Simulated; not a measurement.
Reaction (substitution at a C–C bond): `O=Cc1cccs1` + `NBN` → `NBNC=O` + thiophene

Gas-phase electronic energies from the program, PBE0-D4/def2-TZVP geometries. CCSD(T)/CBS adds triple-zeta CCSD(T) − MP2 to the extrapolated MP2 energy (def2 sets, frozen cores). DFT in def2-TZVPP. HSE06 is defined as in plane-wave codes. One conformer a species, not always the lowest.

`O=Cc1cccs1`:

Z-matrix (Å, degrees):
```
C
C 1 1.451
O 1 1.207 2 125.1
H 1 1.110 2 113.7 3 180.0
S 2 1.715 1 121.8 3 -0.0
C 2 1.374 1 126.9 3 180.0
C 5 1.698 2 91.6 1 -180.0
C 6 1.407 2 112.7 1 180.0
H 6 1.083 2 122.7 1 -0.0
H 7 1.080 5 120.0 2 180.0
H 8 1.082 6 124.5 2 -180.0
```

`NBN`:

Cartesian coordinates in Å:
```
N 0.460 -1.158 0.129
B 0.381 0.208 -0.206
N -0.765 0.992 0.036
H -0.281 -1.681 0.561
H 1.283 -1.701 -0.051
H 1.333 0.728 -0.721
H -0.804 1.963 -0.209
H -1.608 0.649 0.461
```

`NBNC=O`:

```xyz
10

N    -0.438    0.408   -1.785
B    -0.598    0.231   -0.409
N     0.516   -0.207    0.398
C     0.499   -0.420    1.755
O    -0.447   -0.272    2.479
H     0.417    0.253   -2.292
H    -1.198    0.711   -2.366
H    -1.648    0.439    0.107
H     1.413   -0.388   -0.026
H     1.484   -0.755    2.138
```

`c1ccsc1`:

Cartesian coordinates in Å:
```
C 0.419 -0.902 -0.021
C 0.881 0.430 -0.168
C -0.123 1.345 -0.051
S -1.624 0.590 0.237
C -0.925 -0.965 0.204
H 1.054 -1.775 -0.080
H 1.913 0.698 -0.353
H -0.058 2.420 -0.119
H -1.537 -1.841 0.352
```

| level | ΔE (kJ/mol) | difference from CCSD(T)/CBS |
| --- | --- | --- |
| LDA (SPW92) | -17.6 | -2.9 |
| revPBE-D4 | -11.4 | 3.3 |
| r2SCAN-D4 | -14.7 | 0.0 |
| B97M-V | -11.4 | 3.3 |
| CAM-B3LYP-D4 | -17.9 | -3.2 |
| revPBE | -15.2 | -0.5 |
| BLYP | -14.6 | 0.1 |
| r2SCANh | -16.5 | -1.8 |
| HSE06 | -17.7 | -3.0 |
| BHLYP | -20.0 | -5.3 |
| CAM-B3LYP | -20.2 | -5.5 |
| CCSD/def2-SVP | -23.8 | -9.1 |
| CCSD(T)/def2-SVP | -21.7 | -7.0 |
| CCSD(T)/def2-TZVPP | -15.3 | -0.6 |
| MP2/CBS(def2) | -10.1 | 4.6 |
| CCSD/CBS(def2) | -17.4 | -2.7 |
| CCSD(T)/CBS | -14.7 | 0 |

Largest T1 diagnostic among the species: 0.015.

Leaving LDA and LC-ωPBE aside and taking each functional with its dispersion term where it has one, the values, not all of them listed here, spread over 10.4 kJ/mol, from ωB97X-V to BLYP-D4. From BLYP to BHLYP (50 % exact exchange), in def2-TZVPP and without D4, ΔE moves by −5.4 kJ/mol. In def2-TZVPP, CCSD(T) changes the Hartree–Fock value by +11.5 kJ/mol (the triples alone add +2.7 kJ/mol) and MP2 changes it by +16.1 kJ/mol.

CCSD(T)/CBS has its own doubt, a few kJ/mol and more with outer-core shells, so smaller differences from it don't rank the levels.

Wall-clock times of runs on species here (8 to 11 atoms): revPBE-D4/def2-TZVPP single point (4 runs), 1.1 to 4.4 s each; PBE0-D4/def2-TZVPP single point (4 runs), 1.6 to 5.5 s each; B3LYP-D4/def2-TZVPP single point (4 runs), 2.6 to 9 s each; LC-wPBE/def2-TZVPP single point (2 runs), 2 to 5.5 s each; wB97X-V/def2-TZVPP single point (4 runs), 3.6 to 17 s each; PBE0-D4/def2-TZVP vibrational analysis (4 runs), 71 s to 4.6 min each. They ran on 2 to 4 threads of various AMD EPYC and Arm Neoverse processors (where recorded). Some hosts were shared with other jobs. The program was a development build.
